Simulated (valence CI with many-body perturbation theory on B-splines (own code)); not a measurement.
## No LII: key properties

Computed by relativistic CI+MBPT: five valence electrons over a frozen Dirac-Fock core [Kr] 4d10, radial functions for each j: 7 s, 7 p, 7 d, 7 f, 4 g, 2 h, with the one-electron correlation potential Σ1 (screened to all orders), the two-electron term Σ2, the three-electron term Σ3, Breit, model QED; selected single and double excitations, second order for the rest, scaled by the run's own slope (own B-spline code, finite nucleus).

No measured spectrum was set against this ion. As an estimate, large intervals hold to a few tenths of a per cent, small ones and those within an open d or f shell to about a per cent. Among the levels kept, up to 910 cm⁻¹ of a level comes from second order outside the variational space, and about a tenth of that is noise between levels of different J, which matters for small intervals. Only levels of the ground parity were solved; by the run's estimate the other parity begins above the list, which can be wrong where configurations are misplaced.

Levels are named by their leading jj configuration (3d3/2^4 stands for four electrons in 3d with j = 3/2), which in mixed levels can hold well under half, so a name can repeat and another be missing.

Rates and lifetimes use the calculated energies. Strong lines usually hold to 10 to 20 %, long lifetimes can be off by a factor of two.

Problem. What is the ground level?

Solution. (4f5/2^5) J=5/2, composition 35 % 4f5 4G° + 21 % 4f5 2F° + 16 % 4f5 6H°, g = 0.755.

Problem. How well does LS coupling describe the low levels?

Solution. Among the lowest 20 levels the leading LS term, summed over configurations, holds 29 % on average. For single configurations the figures are 29 % in LS and 92 % in jj coupling. Terms mix most in the J = 9/2 level at 34.14 eV, where the leading one holds 17 %.

Problem. Name the longest-lived excited levels whose lifetime is computed, and their main decay.

Solution. (4f5/2^3 4f7/2^2) J=21/2 at 53.85 eV lives 56.4 s, mostly by M1 to (4f5/2^3 4f7/2^2) J=19/2; (4f5/2^4 4f7/2) J=11/2 at 28.85 eV lives 26.3 ms, mostly by M1 to (4f5/2^4 4f7/2) J=9/2. The lifetime of (4f5/2^4 4f7/2) J=15/2 is too uncertain to give, and may be longer.

Problem. What is the ionisation energy?

Solution. 2843 eV; NIST lists 2760 ± 140 eV (theoretical).

Cost: the run behind this took 5.3 min of wall time on one thread of Intel Xeon at 2.3 GHz. The host was shared with other jobs, which can slow a run.
